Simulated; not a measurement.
Consider the formal exchange of groups at the Sc–N bond: `[NH2][Sc]([OH])[OH]` + CH₄ → `[CH3][Sc]([OH])[OH]` + NH₃.

Program: an electronic-structure code. Geometries: PBE0-D4/def2-TZVP. ΔE: electronic, gas phase. CBS: MP2 limit from def2 TZ/QZ plus the TZ coupled-cluster correction, frozen cores. This one scheme is used for every species. Functionals use def2-TZVPP. For Sc outer-core shells are correlated without core-valence functions, which leaves a few kJ/mol of doubt a bond. Scalar relativity is left out up to krypton. One conformer a species, not always the lowest.

`[NH2][Sc]([OH])[OH]`:

Z-matrix (Å, degrees):
```
N
Sc 1 1.986
H 1 1.012 2 126.2
H 1 1.012 2 126.2 3 -180.0
O 2 1.875 1 116.3 3 0.0
O 2 1.875 1 116.3 3 180.0
H 5 0.952 2 169.0 1 179.9
H 6 0.952 2 169.1 1 -179.9
```

CH₄:

Cartesian coordinates in Å:
```
C 0.000 0.000 0.000
H 0.792 -0.328 -0.672
H 0.428 0.612 0.794
H -0.490 -0.870 0.436
H -0.730 0.586 -0.558
```

`[CH3][Sc]([OH])[OH]`:

Cartesian coordinates in Å:
```
C 1.116 1.005 -0.487
Sc -0.436 -0.389 0.214
O -2.195 0.058 -0.221
O 0.152 -1.899 1.141
H 0.807 2.055 -0.400
H 1.331 0.841 -1.552
H 2.069 0.895 0.044
H -3.133 0.143 -0.362
H 0.288 -2.709 1.622
```

NH₃:

Cartesian coordinates in Å:
```
N -0.038 -0.279 0.016
H -0.332 0.089 -0.880
H -0.565 0.214 0.727
H 0.935 -0.025 0.137
```

```tsv
level	ΔE (kJ/mol)
PBE-D4	128.9
B97M-V	130.3
PBE	128.8
CCSD/CBS(def2)	123.6
```

**Question.** What does CCSD(T)/CBS give? (An estimate is asked.)

**Answer.** The program gave: +124.3 kJ/mol. The listed levels differ from it by 4.6, 6.0, 4.5, -0.7 kJ/mol.

Largest T1 diagnostic among the species: 0.016.

From PBE to PBE0 (25 % exact exchange), in def2-TZVPP and without D4, ΔE moves by −3.0 kJ/mol. Leaving LDA and LC-ωPBE aside and taking each functional with its dispersion term where it has one, the values, not all of them listed here, spread over 10.3 kJ/mol, from HSE06-D4 to BLYP-D4. At CCSD(T), def2-SVP lies +7.8 kJ/mol from the extrapolated value and def2-TZVPP +3.6 kJ/mol.

CCSD(T)/CBS has its own doubt, a few kJ/mol and more with outer-core shells, so smaller differences from it don't rank the levels.

Wall-clock times of runs on species here (4 to 9 atoms): BLYP-D4/def2-TZVPP single point (4 runs), 0.25 to 2.2 s each; PBE-D4/def2-TZVPP single point (4 runs), 0.3 to 2.4 s each; LC-wPBE/def2-TZVPP single point (3 runs), 0.75 to 2.6 s each; B97M-V/def2-TZVPP single point (4 runs), 1 to 8.5 s each; PBE0-D4/def2-TZVP relaxation (4 runs), 0.85 to 24 s each; PBE0-D4/def2-TZVP vibrational analysis (4 runs), 1.7 to 96 s each. They ran on 2 to 4 threads of various AMD EPYC and Arm Neoverse processors (where recorded). Some hosts were shared, so the times are rough. The program was a development build.
